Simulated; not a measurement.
`[SiH3]O[SiH](Cl)Cl` + NH₃ → `N[SiH](Cl)O[SiH3]` + HCl at 700 K and 1 bar (ligand exchange at the Si–Cl bond).

Program: an electronic-structure code. Geometries: PBE0-D4/def2-TZVP. ΔE: electronic, gas phase. CBS: MP2 limit from def2 TZ/QZ plus the TZ coupled-cluster correction, frozen cores. This one scheme is used for every species. One conformer a species, not always the lowest.

```tsv
species	CCSD(T)/CBS energy (Eh)	H − E (kJ/mol)	S (J/(mol·K))
`[SiH3]O[SiH](Cl)Cl`	-1575.48976	192.4	513.7
NH₃	-56.50880	116.9	226.5
`N[SiH](Cl)O[SiH3]`	-1171.60384	266.3	526.7
HCl	-460.38127	38.4	211.8
```

H − E and S are ideal-gas, rigid-rotor, harmonic terms from PBE0-D4/def2-TZVP, for one conformer and one mirror image of each species. 1 Eh = 2625.50 kJ/mol, R = 8.31446 J/(mol·K).

Q: By hand: ΔE, ΔH, ΔS and ΔG.

A: ΔE = (-1171.60384) + (-460.38127) − (-1575.48976) − (-56.50880) = 0.01345 Eh = 35.3 kJ/mol. Δ(H − E) = 266.3 + 38.4 − 192.4 − 116.9 = -4.6, so ΔH = 30.7 kJ/mol. ΔS = 526.7 + 211.8 − 513.7 − 226.5 = -1.7 J/(mol·K). ΔG = 30.7 − 700 × (-1.7)/1000 = 31.9 kJ/mol.

Q: By hand: the equilibrium constant, and the temperature at which ΔG would vanish if ΔH and ΔS stayed fixed.

A: log₁₀ K = −ΔG/(RT ln 10) = -2.4. ΔH and −TΔS have one sign here, so there is no such temperature.

The number of gas molecules stays the same, so ΔS is small and ΔH decides. A doubt of 5 kJ/mol in ΔE shifts log₁₀ K by 0.4 here. Other conformers and mirror images would add mixing entropy, several J/(mol·K) or more a flexible species. Modes under 60 cm⁻¹, often nearly free rotors, make the harmonic entropy too high. These are equilibria of isolated gas molecules and say nothing of rates. Largest T1 diagnostic: 0.010 (customary marks: 0.02 for closed shells, 0.045 for open ones).

ΔS is within the doubt of such terms, so its sign, and with it that verdict, could turn.

Wall-clock times of runs on species here (2 to 11 atoms): PBE0-D4/def2-TZVP relaxation (4 runs), 0.65 to 23 s each on 2 to 4 threads, plus one NVIDIA H100 GPU for one of the runs; PBE0-D4/def2-TZVP vibrational analysis (4 runs), 1.5 to 99 s each on 2 to 4 threads, plus one NVIDIA H100 GPU for one of the runs. The processor was AMD EPYC 7R13 (where recorded). Some hosts and some GPUs were shared, and the program was a development build.
